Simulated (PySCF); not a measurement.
Polarisability and C₆ of Fm⁹⁵⁺ (fermium, charge +95)

[He] 2s2 2p1, 2P determinant. All numbers are calculated (PySCF 2.14, the spin-free X2C one-electron Hamiltonian (Gaussian nucleus), in an uncontracted even-tempered set (18 s from 89 bohr⁻², ratio 2.2; 13 p from 120 bohr⁻², ratio 2.2; 5 d from 420 bohr⁻², ratio 2.4; 5 f from 630 bohr⁻², ratio 2.4; 4 g from 950 bohr⁻², ratio 2.4)). Coupled (time-dependent) response in atomic units; α is the mean over directions.

```csv
method,mean α (bohr³),"α xx, yy, zz",C₆ (like pair),S(−4)
UHF,1.393e-05,"1.602e-05, 9.750e-06, 1.602e-05",3.460e-08,3.409e-10
PBE0,1.389e-05,"1.598e-05, 9.720e-06, 1.598e-05",3.447e-08,3.390e-10
```

S(−4) is the Cauchy moment in α(ω) = α(0) + S(−4) ω² + …

Spin-orbit coupling is absent.

α(iu) at PBE0:

```json
{"u (hartree)": "0", "α(iu) (bohr³)": "1.389e-05"}
{"u (hartree)": "20.0", "α(iu) (bohr³)": "1.376e-05"}
{"u (hartree)": "40.0", "α(iu) (bohr³)": "1.337e-05"}
{"u (hartree)": "80.0", "α(iu) (bohr³)": "1.205e-05"}
{"u (hartree)": "120", "α(iu) (bohr³)": "1.042e-05"}
{"u (hartree)": "160", "α(iu) (bohr³)": "8.848e-06"}
{"u (hartree)": "200", "α(iu) (bohr³)": "7.506e-06"}
{"u (hartree)": "300", "α(iu) (bohr³)": "5.200e-06"}
{"u (hartree)": "400", "α(iu) (bohr³)": "3.891e-06"}
{"u (hartree)": "600", "α(iu) (bohr³)": "2.555e-06"}
{"u (hartree)": "1000", "α(iu) (bohr³)": "1.442e-06"}
```

For an ion, C₆ is the dispersion term alone; charge-induced terms of lower order in 1/R come first.

The components differ because the open shell of this determinant is not spherical; for a pure term their mean is the scalar polarisability.

Spin-orbit coupling, absent here, splits the open shell strongly.
